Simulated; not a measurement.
A set of 12 reactions (ligand exchange), with CCSD(T)/CBS values in kJ/mol:

```
                                                         reaction      ΔE
                      `O[SiH](O)CCl` + H–F → `O[SiH](F)CCl` + H₂O   -43.7
`C/C(Cl)=C(\F)[SiH3]` + `CB(N)O` → `CB(N)O[SiH3]` + `C/C(Cl)=C/F`   -92.6
     `[OH][Al]([OH])[SiH3]` + H₂Se → `[OH][Al]([OH])[SeH]` + SiH₄  -108.4
               `ClC[SiH2][SbH2]` + HCl → `ClC[SiH2]Cl` + `[SbH3]`   -60.9
   `[AlH2][S][SiH3]` + `OB(S)Cl` → `[SiH3]OB(S)Cl` + `[AlH2][SH]`   -23.2
               `C[CH2][InH][F]` + CH₃NH₂ → `C[NH][InH][F]` + `CC`   -38.2
     `[SiH3][GaH][SH]` + `N=CCl` → `[SiH3]/N=C/Cl` + `[SH][GaH2]`   -20.9
                      `CC[BH][GeH3]` + NH₃ → `N[BH][GeH3]` + `CC`  -145.7
  `C=[C](C)[AlH2]` + `C=C[SiH2]S` → `C=C[SiH2][S][AlH2]` + `C=CC`  -127.6
  `N=[CH][Al]1[CH2][CH2]1` + HBr → `[Br][Al]1[CH2][CH2]1` + `C=N`  -172.9
              `NC[NH][GaH][Cl]` + CH₃SH → `C[S][GaH][Cl]` + `NCN`   -39.1
     `[CH3][In]([NH2])[Cl]` + NH₃ → `[CH3][In]([NH2])[NH2]` + HCl   122.9
```

Computed with an electronic-structure code on PBE0-D4/def2-TZVP structures; ΔE is electronic, products minus reactants. CCSD(T)/CBS adds triple-zeta CCSD(T) − MP2 to the extrapolated MP2 energy (def2 sets, frozen cores). This one scheme is used for every species. Double bonds are as drawn, so ΔE can hold a change between cis and trans. Functionals use def2-TZVPP. B3LYP here is the variant with VWN-RPA as its local correlation; programs differ in this. Elements past krypton have def2 core potentials. For Br, Ga, Ge, In, Sb, Se outer-core shells are correlated without core-valence functions, which leaves a few kJ/mol of doubt a bond. Scalar relativity is left out up to krypton. One conformer a species, not always the lowest.

Q: Give the mean, mean absolute and largest difference (level minus CCSD(T)/CBS, kJ/mol) for: PBE-D4, r2SCAN-D4, PBE0-D4, B3LYP-D4, ωB97M-V, PBE, PBE0, MP2/def2-TZVPP, SCS-MP2/def2-TZVPP, CCSD(T)/def2-TZVPP, HF/def2-QZVPP, MP2/def2-QZVPP, HF/CBS(def2), MP2/CBS(def2). (Estimate.)

A: the program gave:
```csv
level,mean,mean absolute,largest
PBE-D4,6.0,7.8,16.1
r2SCAN-D4,-0.2,3.3,8.9
PBE0-D4,3.6,5.4,10.9
B3LYP-D4,-0.3,3.9,-6.6
ωB97M-V,-0.5,3.3,-9.2
PBE,5.4,8.0,17.0
PBE0,3.0,5.7,11.2
MP2/def2-TZVPP,-2.2,3.2,-9.9
SCS-MP2/def2-TZVPP,-3.2,4.6,-11.2
CCSD(T)/def2-TZVPP,0.0,2.0,-4.0
HF/def2-QZVPP,-9.4,13.7,-27.5
MP2/def2-QZVPP,-2.3,3.0,-10.2
HF/CBS(def2),-9.5,13.8,-27.7
MP2/CBS(def2),-2.1,3.3,-10.9
```

The largest T1 diagnostic in the set is 0.016, for `C[NH][InH][F]` (customary mark 0.02).

CCSD(T)/CBS is a level of theory with its own doubt, and the functionals carry their triple-zeta basis error, so these figures describe this set and don't rank the functionals.

Wall times of runs on species here (2 to 13 atoms): PBE-D4/def2-TZVPP single point (45 runs), 0.2 to 5.5 s each on 2 to 4 threads, plus one NVIDIA H100 GPU for one of the runs; B3LYP-D4/def2-TZVPP single point (45 runs), 0.25 to 11 s each on 2 to 4 threads, plus one NVIDIA H100 GPU for one of the runs; B97M-V/def2-TZVPP single point (38 runs), 0.45 to 75 s each on 2 to 4 threads; CCSD(T)/def2-QZVPP single point (14 runs), 0.75 s to 4.8 min each on 2 to 4 threads, plus one NVIDIA H100 GPU for 2 of the runs; PBE0-D4/def2-TZVP relaxation (45 runs), 0.65 to 94 s each on 2 to 4 threads, plus one NVIDIA H100 GPU for 2 of the runs; PBE0-D4/def2-TZVP vibrational analysis (38 runs), 0.8 s to 4 min each on 2 to 4 threads. They ran on various AMD EPYC, Arm Neoverse and Intel Xeon processors (where recorded). Some hosts and some GPUs were shared, so the times are rough. The program was a development build.
